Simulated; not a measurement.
C4H7FSi, SMILES `C[SiH2]C1=C(F)C1`. The species carries charge 0 and has multiplicity 1.

Cartesian coordinates in Å:
```
C -1.866 -1.172 -0.431
Si -0.715 0.220 -0.896
C 0.691 0.324 0.280
C 1.415 0.005 1.294
F 1.572 -0.797 2.316
C 2.010 1.129 0.609
H -1.341 -2.129 -0.444
H -2.272 -1.019 0.572
H -2.702 -1.232 -1.132
H -1.424 1.528 -0.884
H -0.159 0.019 -2.262
H 2.877 0.987 -0.036
H 1.914 2.137 1.014
```

Q: List the harmonic frequencies (cm⁻¹, unscaled) at PBE0-D4/def2-TZVP. (Best estimate.)

A: the program gave: 48, 83, 134, 182, 253, 384, 451, 504, 579, 679, 705, 715, 782, 879, 899, 953, 991, 1050, 1076, 1096, 1278, 1350, 1449, 1451, 1513, 1948, 2209, 2214, 3055, 3061, 3131, 3140, 3143.

Q: Is this a minimum?

A: Yes, all 33 modes are real.

Q: Give the ideal-gas thermochemistry at 298.15 K and 1 bar (rigid rotor, harmonic oscillator; point group Cs, symmetry number 1).

A: Zero-point energy 247.5 kJ/mol; H(298) − E = 270.8 kJ/mol; entropy 369.1 J/(mol·K), of which translation 166.6, rotation 116.5, vibration 86.0; G(298) − E = 160.7 kJ/mol. Modes under 100 cm⁻¹ are hindered rotations or soft bends, so the harmonic entropy is rough.

Q: And at 400, 500, 600, 800 and 1000 K?

A: 
```json
{"T (K)": "400", "H − E (kJ/mol)": "284.6", "S (J/mol/K)": "408.8", "G − E (kJ/mol)": "121.1"}
{"T (K)": "500", "H − E (kJ/mol)": "300.7", "S (J/mol/K)": "444.6", "G − E (kJ/mol)": "78.4"}
{"T (K)": "600", "H − E (kJ/mol)": "318.8", "S (J/mol/K)": "477.6", "G − E (kJ/mol)": "32.3"}
{"T (K)": "800", "H − E (kJ/mol)": "359.8", "S (J/mol/K)": "536.4", "G − E (kJ/mol)": "-69.3"}
{"T (K)": "1000", "H − E (kJ/mol)": "405.5", "S (J/mol/K)": "587.3", "G − E (kJ/mol)": "-181.8"}
```

Wall-clock times of runs on this molecule (13 atoms): PBE0-D4/def2-TZVP relaxation, 48 s; PBE0-D4/def2-TZVP vibrational analysis, 4 min. They ran on 4 threads of Arm Neoverse V2. The hosts were shared, and the program was a development build.
